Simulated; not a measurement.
The input (input.yaml):

```yaml
crystal:
  periodic: [false, false, false]
  atoms:
    - { symbol: Ge, position_ang: [-0.259366, 0.041076, 0.342295] }
    - { symbol: H, position_ang: [0.972884, -0.0658, 1.40123] }
    - { symbol: F, position_ang: [1.74317, -0.008893, 0.363432] }
    - { symbol: H, position_ang: [-0.572913, 1.198232, -0.641883] }
    - { symbol: Cl, position_ang: [-0.883375, -1.711313, -0.757074] }
basis:
  gaussian: { orbitals: def2-SVP }
hamiltonian:
  xc: pbe0
phonons: {}
```

Launched with:

```bash
$ dft run input.yaml --threads 1 --pin off --max-ram 2048MiB --backend cpu --events-out ev --progress --plain --runs-dir out
```

Hardware: 1 thread of Intel(R) Xeon(R) Platinum 8488C (Sapphire Rapids), with other jobs on the host.

Problem. Roughly how long does this run take, and how much memory?

Solution. 37 s, with a peak of 0.17 GiB, for 0 ionic steps.
